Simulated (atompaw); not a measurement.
## Building the PAW (atompaw) potential for manganese (PBEsol, scalar-relativistic).

atompaw 4.2.0.5 was run on this input:

```
Mn 25
GGA-PBESOL scalarrelativistic loggrid 1500 logderivrange -8 5 326
4 4 3 0 0 0
4 1 0
3 2 5
0 0 0
c
c
v
v
c
v
v
v
2
1.80 1.55 1.15 1.55
n
n
y
4.75
n
custom polynom2 7 10 vanderbiltortho gaussian
bessel
1.35
1.80
1.25
1.75
1.20
1.80
PWSCFOUT
UPFDX 0.0125d0 UPFXMIN -7.d0 UPFZMESH 25.d0
END
```

Command:

```bash
atompaw < Mn.input > Mn.log
```

Output (summary file):

```
Completed calculations for Mn (AE)

 Exchange-correlation type: GGA, Perdew-Burke-Ernzerhof modified (PBEsol)

 Radial integration grid is logarithmic
 r0 =   3.3078265E-04 h =   8.2695663E-03   n =      1500 rmax =   8.0000000E+01

 Scalar relativistic calculation

 AEatom converged in  44 iterations
   nz     =  25.00
   delta  =       8.714396640004E-17

 All Electron Orbital energies:
  n  l      occupancy      energy
  1  0      2.0000000E+00 -4.7205478E+02
  2  0      2.0000000E+00 -5.4617386E+01
  3  0      2.0000000E+00 -6.2947362E+00
  4  0      2.0000000E+00 -3.7667844E-01
  2  1      6.0000000E+00 -4.6286427E+01
  3  1      6.0000000E+00 -4.0043915E+00
  4  1      0.0000000E+00 -9.9028604E-02
  3  2      5.0000000E+00 -4.9936669E-01

 Total energy
   Total                    :    -2314.32961167758958

 ---
 Completed calculations for Mn (SC)

 Exchange-correlation type: GGA, Perdew-Burke-Ernzerhof modified (PBEsol)

 Radial integration grid is logarithmic
 r0 =   3.3078265E-04 h =   8.2695663E-03   n =      1500 rmax =   8.0000000E+01

 Scalar relativistic calculation

 SCatom converged in   1 iterations
   nz     =  25.00
   delta  =       8.318913265951E-17

 Valence Electron Orbital energies:
  n  l      occupancy      energy
   3  0      2.0000000E+00 -6.2947362E+00
   4  0      2.0000000E+00 -3.7667844E-01
   3  1      6.0000000E+00 -4.0043915E+00
   4  1      0.0000000E+00 -9.9028604E-02
   3  2      5.0000000E+00 -4.9936669E-01

 Total energy
   Total                    :    -2314.32961167767962
   Valence                  :     -283.54146466521695

 PAW parameters:
       lmax =            2
         rc =    1.8119196852640607
        irc =         1042
   rc_shape =    1.5612790494583408
    rc_vloc =    1.1591970108947902
    rc_core =    1.5612790494583408
   Vloc: truncated form - Vps(r)=A.sin(qr)/r for r<rc
   Projector type: improved polynomial pseudization + Vanderbilt ortho.
   Gaussian compensation charge shape with gausstol =   1.0000E-04

 Number of basis functions     6
 No.   n  nodes  l      Energy         Cp coeff         Occ
  1    3    2    0   -0.6294736E+01 -0.6497817E+01  0.2000000E+01
  2    4    3    0   -0.3766784E+00  0.4274975E+02  0.2000000E+01
  3    3    1    1   -0.4004392E+01 -0.6607683E+00  0.6000000E+01
  4    4    2    1   -0.9902860E-01  0.4722469E+02  0.0000000E+00
  5    3    0    2   -0.4993667E+00 -0.2910986E+01  0.5000000E+01
  6  999    1    2    0.4750000E+01  0.2071151E+01  0.0000000E+00

 Eigenvalues of overlap operator (in the basis of projectors):
    1        8.71808446E-01
    2        1.32977892E+00
    3        1.47011287E+00
    4        2.05117346E+03
    5        2.39488432E+03
    6        4.09730180E+04

 Orbital leakage outside PAW augmentation regions
   orb  is_core?  %out_of_sphere
   1 0    T          -0.00
   2 0    T           0.00
   3 0    F           1.00
   4 0    F          88.80
   2 1    T           0.00
   3 1    F           2.33
   4 1    F          96.62
   3 2    F          16.79

 Summary of PAW energies
   Total valence energy     :   -283.47134847740404
   Smooth energy            :     98.81553146793718
   One center               :   -382.28687994534118
   Smooth kinetic           :     44.01878063057655
   Vloc energy              :     13.79181996118640
   Smooth exch-corr         :    -12.22680026930634
   One-center xc            :    -89.30591108978166
```

Note: ghost state, extra bound levels that the all-electron valence spectrum of the same l lacks: s at -15.2 eV. A true bound ghost makes a file unfit for plane-wave use.

The run took about 10 s on one core of a shared server CPU.
